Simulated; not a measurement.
Th65+, 25 electrons, occupied as [Ar] 3d7. Method: scalar-relativistic Kohn-Sham, PBE, spin-polarised, spherical densities, finite nucleus; open shells are filled with parallel spins first (spin-orbit coupling, left out, can overturn this in heavy ions); Fermi nuclear charge, rms radius 5.7848 fm; computed with a radial shooting solver on a logarithmic mesh with Libxc functionals.

Normalised radial functions P(r) = r R(r), r in bohr:

r	3p up	3d down
0.0006898	0.0111	0.0000
0.0008561	0.0157	0.0001
0.001063	0.0222	0.0001
0.001319	0.0314	0.0002
0.001637	0.0444	0.0004
0.002031	0.0627	0.0007
0.002521	0.0883	0.0012
0.003129	0.1240	0.0021
0.003883	0.1734	0.0036
0.004819	0.2412	0.0064
0.005934	0.3288	0.0111
0.007364	0.4489	0.0195
0.00914	0.6040	0.0340
0.01134	0.7973	0.0587
0.01408	1.0261	0.1001
0.01747	1.2769	0.1681
0.02169	1.5187	0.2767
0.02691	1.6969	0.4440
0.0334	1.7317	0.6897
0.04146	1.5279	1.0294
0.05145	1.0042	1.4625
0.06386	0.1439	1.9559
0.07925	-0.9471	2.4295
0.09836	-2.0165	2.7587
0.1221	-2.7260	2.8071
0.1515	-2.8152	2.4971
0.188	-2.2857	1.8837
0.2334	-1.4382	1.1596
0.2896	-0.6760	0.5553
0.3595	-0.2242	0.1944
0.4461	-0.0486	0.0460

3p up: eigenvalue -8253.1 eV, 1 radial node at r = 0.0658 bohr, <r> = 0.150 bohr, 90 % of the charge inside 0.223 bohr. 3d down: eigenvalue -7462.8 eV, 0 radial nodes, <r> = 0.135 bohr, 90 % of the charge inside 0.207 bohr.

Time and hardware: the run behind this needed 0.14 s (wall time) on one thread (processor not recorded).
